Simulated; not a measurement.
Values are calculated unless marked as measured or tabulated.
Kr3+, configuration [Ar] 3d10 4s2 4p3.

Level of theory: Dirac Kohn-Sham, B86b exchange with PBE correlation, spin-unpolarised, spherical densities, point nucleus; open shells fill j = l - 1/2 first (a radial shooting solver on a logarithmic mesh with Libxc functionals).

Energy parts (eV):
| part | energy |
|---|---|
| total | -75869.595 |
| kinetic | 77919.347 |
| electron-nucleus | -182008.588 |
| Hartree | 30827.386 |
| exchange-correlation | -2607.740 |

Orbitals (lengths in bohr, moments of r in powers of bohr; <r^-3> diverges for s and p1/2):
| orbital | occ. | eigenvalue (eV) | <r^-3> | <1/r> | <r^2> |
|---|---|---|---|---|---|
| 1s1/2 | 2 | -14197.04 | - | 36.77 | 0.002318 |
| 2s1/2 | 2 | -1904.532 | - | 8.229 | 0.03964 |
| 2p1/2 | 2 | -1725.048 | - | 8.198 | 0.03038 |
| 2p3/2 | 4 | -1671.189 | 1428 | 7.913 | 0.03181 |
| 3s1/2 | 2 | -304.1785 | - | 2.715 | 0.3227 |
| 3p1/2 | 2 | -240.7714 | - | 2.601 | 0.3324 |
| 3p3/2 | 4 | -232.8397 | 212.4 | 2.533 | 0.3453 |
| 3d3/2 | 4 | -122.3348 | 27.72 | 2.288 | 0.3738 |
| 3d5/2 | 6 | -121.0257 | 26.76 | 2.270 | 0.3789 |
| 4s1/2 | 2 | -59.0224 | - | 0.9124 | 2.429 |
| 4p1/2 | 2 | -43.8577 | - | 0.8020 | 3.087 |
| 4p3/2 | 1 | -42.9660 | 24.05 | 0.7870 | 3.187 |

The highest occupied level is 4p3/2 at -42.966 eV. The density falls to 0.001 e/bohr^3 at r = 3.25 bohr. Summed over all electrons, <r^2> = 20.95 bohr^2, which gives a Langevin (diamagnetic) susceptibility term of -16.6 x 10^-6 cm^3/mol.

Time and hardware: the calculation behind this needed 0.17 s (wall time) on one thread (processor not recorded).
